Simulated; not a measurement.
The structure below was handed to an optimiser as a first guess. [BH2]+ (intended: bonds B1–H2, B1–H3), every atom displaced at random, sigma 0.10 A.

```xyz
3

B      0.0333     0.0110     0.0121
H     -1.2375    -0.0523    -0.0136
H      1.2041     0.0412     0.0015
```
Charge +1, spin multiplicity 1.

Q: Describe the outcome of relaxing it with PBE/def2-TZVP, restricted.

A: After 5 energy evaluations the energy has fallen by 2.03 kcal/mol and the intended bonds are there. The end point (D∞h): minimum.

Final geometry:
Bonds (Å): B1–H2 1.186, B1–H3 1.186; angles (°): H2–B1–H3 180.0.

Bonds are judged by distance (1.2 times the sum of covalent radii, 1.32 for bridging hydrogen, 1.5 where pieces are held stiffly; atoms across a flat four-ring of two O, N, S or halogen bridges, and doubly bridged s-block atoms, are not joined).
